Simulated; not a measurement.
The numbers below are computed, except where a source is named.
Species: the calcium ion Ca2+. Configuration: [Ar] (the NIST ground configuration). Level of theory: non-relativistic Kohn-Sham, LDA (Slater exchange, Perdew-Wang correlation), spin-polarised, spherical densities, point nucleus (a radial shooting solver on a logarithmic mesh with Libxc functionals).

Normalised radial functions P(r) = r R(r), r in bohr:

r              2s       3p
0.006428   0.2834   0.0033
0.008171   0.3476   0.0053
0.01031    0.4193   0.0082
0.0131     0.5025   0.0129
0.01652    0.5890   0.0199
0.021      0.6789   0.0307
0.0267     0.7591   0.0469
0.03367    0.8127   0.0697
0.0428     0.8222   0.1031
0.05398    0.7618   0.1470
0.06862    0.5998   0.2062
0.08654    0.3264   0.2760
0.11      -0.0798   0.3557
0.1387    -0.5626   0.4284
0.1764    -1.0815   0.4776
0.2242    -1.5072   0.4709
0.2828    -1.7167   0.3817
0.3595    -1.6546   0.1846
0.4533    -1.3481  -0.0997
0.5763    -0.8978  -0.4432
0.7268    -0.4875  -0.7435
0.9239    -0.1982  -0.9297
1.165     -0.0607  -0.9360
1.481     -0.0120  -0.7779
1.883     -0.0014  -0.5302
2.375     -0.0001  -0.2962
3.019     0.0000  -0.1248
3.807     0.0000  -0.0397

2s: eigenvalue -424.92 eV, 1 radial node at r = 0.105 bohr, <r> = 0.368 bohr, 90 % of the charge inside 0.573 bohr. 3p: eigenvalue -43.119 eV, 1 radial node at r = 0.421 bohr, <r> = 1.26 bohr, 90 % of the charge inside 1.94 bohr.

The run behind this took 0.19 s on one thread (processor not recorded).
